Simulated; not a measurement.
Species: the bohrium ion Bh+. Configuration: [Rn] 5f14 6d4 7s2 (the NIST ground configuration). All-electron calculation, scalar-relativistic Kohn-Sham, PBE, spin-polarised, spherical densities, finite nucleus; open shells are filled with parallel spins first (spin-orbit coupling, left out, can overturn this in heavy ions); Fermi nuclear charge, rms radius 5.97 fm (estimated from 0.836 A^(1/3) + 0.57 fm). Program: a radial shooting solver on a logarithmic mesh with Libxc functionals.

Unscreened Slater integrals over Kohn-Sham orbitals (hartree). They are taken over the spin-up orbitals.

integral      value
F0(6d,6d)   0.44597
F2(6d,6d)   0.23511
F4(6d,6d)   0.15600
F0(6d,7s)   0.37637
G2(6d,7s)   0.14224
F0(6d,5f)   0.56281
F2(6d,5f)   0.16142
F4(6d,5f)  0.079667
G1(6d,5f)  0.062756
G3(6d,5f)  0.052866
G5(6d,5f)  0.041586
F0(6d,6p)   0.52277
F2(6d,6p)   0.24760
G1(6d,6p)   0.27104
G3(6d,6p)   0.16984
F0(7s,7s)   0.33937
F0(7s,5f)   0.43201
G3(7s,5f)  0.019981
F0(7s,6p)   0.41176
G1(7s,6p)  0.047753
F0(5f,5f)    1.0879
F2(5f,5f)   0.54898
F4(5f,5f)   0.36318
F6(5f,5f)   0.26869
F0(5f,6p)   0.78889
F2(5f,6p)   0.32391
G2(5f,6p)   0.17346
G4(5f,6p)   0.13414
F0(6p,6p)   0.67598
F2(6p,6p)   0.37030

Derived for the open shells (J is the average intra-shell exchange parameter used in DFT+U). 6d: Racah B = F2/49 - 5 F4/441 = 0.003030 hartree, C = 35 F4/441 = 0.01238 hartree, C/B = 4.09, F4/F2 = 0.664, J = (F2 + F4)/14 = 0.02794 hartree.

Time and hardware: the calculation behind this took 0.34 s (wall time) on one thread (processor not recorded).
